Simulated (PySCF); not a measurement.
Computed XPS line lists of a few unrelated compounds.

Level of theory: delta-SCF UKS SCAN, pcX-2 on the ionised atom, pcseg-1 elsewhere, spin-free X2C in PySCF. Geometries: PBE0-D3(BJ)/def2-SVP; isolated species, one conformer each.

Line lists (1s up to Mg, 2p3/2 beyond, nothing for Br or Ge; areas count atoms within a level, one atom standing for each set equivalent by bonding):
1. C 1s: 290.26 (area 2), 290.42 (area 2), 291.64 (area 1), 291.98 (area 1) eV; O 1s: 538.04 eV
2. C 1s: 290.41 eV; N 1s: 403.50 eV; Si 2p3/2: 106.91 eV
3. C 1s: 290.87 (area 1), 294.34 (area 1) eV; F 1s: 693.86 eV
4. C 1s: 293.09 (area 1), 294.21 (area 1), 294.90 (area 1) eV; N 1s: 405.84 eV; F 1s: 694.45 (area 1), 694.58 (area 1) eV

Structures:
A. `COC1CCCC1`
B. `C=C(F)Br`
C. `N#C/C(F)=C\F`
D. `[CH3][GeH2][N]([SiH3])[SiH3]`

**Question.** Match each list to its structure.

**Answer.** 
- 1 = A: no other candidate has this set of levels. C 1s: 290.26 ring CH2 carbon (×2), 290.42 ring CH2 carbon (×2), 291.64 sp3 carbon bound to oxygen, 291.98 methoxy carbon; O 1s: 538.04 ether oxygen.
- 2 = D: no other candidate has this set of levels. C 1s: 290.41 sp3 carbon bound to germanium; N 1s: 403.50 nitrogen bridging silicon atoms; Si 2p3/2: 106.91 SiH3 silicon (×2).
- 3 = B: no other candidate has this set of levels. C 1s: 290.87 terminal =CH2 carbon, 294.34 vinylic C–F carbon; F 1s: 693.86 vinyl fluorine.
- 4 = C: no other candidate has this set of levels. C 1s: 293.09 nitrile carbon, 294.21 vinylic C–F carbon, 294.90 vinylic C–F carbon; N 1s: 405.84 nitrile nitrogen; F 1s: 694.45 vinyl fluorine, 694.58 vinyl fluorine.

The 2p values add to the ΔSCF energy of one spin-free hole a correction within the shell (spin–orbit coupling, ligand field). 1 of these hole states is spin-contaminated (⟨S²⟩ 0.85, against 0.75; counted from 0.85) and less certain.

Timing: 4 timed runs behind this (inputs of 6 to 19 atoms) took 9.4 to 64 s of wall time each, on one thread of Arm Neoverse V2 (where recorded). Some hosts were shared with other jobs, which can slow a run.
